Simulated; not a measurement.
Values are calculated unless marked as measured or tabulated.
All-electron atom: Lv I in [Rn] 5f14 6d10 7s2 7p4 (a chosen configuration; the ground configuration is not known). Level of theory: Dirac Kohn-Sham, exchange-only LDA, spin-unpolarised, spherical densities, finite nucleus; open shells are shared between the two j in proportion to 2j + 1; Fermi nuclear charge, rms radius 6.12 fm (estimated from 0.836 A^(1/3) + 0.57 fm) (a radial shooting solver on a logarithmic mesh with Libxc functionals).

Unscreened Slater integrals over Kohn-Sham orbitals (cm^-1). Large and small components are both included.

integral          value
F0(7p3/2,7p3/2)   58016
F2(7p3/2,7p3/2)   30707
F0(7p3/2,7p1/2)   67054
G2(7p3/2,7p1/2)   27711
F0(7p3/2,7s1/2)   69929
G1(7p3/2,7s1/2)   26554
F0(7p3/2,6d5/2)   72888
F2(7p3/2,6d5/2)   22166
G1(7p3/2,6d5/2)  8297.5
G3(7p3/2,6d5/2)  6865.4
F0(7p1/2,7p1/2)   84146
F0(7p1/2,7s1/2)   90909
G1(7p1/2,7s1/2)   60792
F0(7p1/2,6d5/2)   99101
G3(7p1/2,6d5/2)   22704
F0(7s1/2,7s1/2)   99983
F0(7s1/2,6d5/2)  112250
G2(7s1/2,6d5/2)   39563
F0(6d5/2,6d5/2)  135860
F2(6d5/2,6d5/2)   72815
F4(6d5/2,6d5/2)   49242

Time and hardware: the run behind this took 0.28 s on one thread of Arm Neoverse N1. The host was shared with other jobs.
